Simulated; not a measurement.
Q: Valence configurations of Th IV (all share [Rn]). Calculated with a radial shooting solver on a logarithmic mesh with Libxc functionals: Dirac Kohn-Sham, LDA (Slater exchange, Perdew-Wang correlation), spin-unpolarised, spherical densities, point nucleus; open shells are shared between the two j in proportion to 2j + 1. Order these by energy: 5f0.5 7s0.5; 7p1; 5f0.5 6d0.5; 7s1; 6d1; 5f1.

A: From the lowest, in eV above it: 5f1 0.000; 5f0.5 6d0.5 0.788; 5f0.5 7s0.5 1.174; 6d1 2.021; 7s1 3.076; 7p1 8.847. NIST lists [Rn] 5f1 as the ground configuration; this level of theory agrees among the configurations tried. The energies are those of spherical spin-averaged densities, not of single terms.

Timing: 6 timed runs behind this took 0.25 to 0.3 s of wall time each (median 0.28 s), on one thread (processor not recorded).
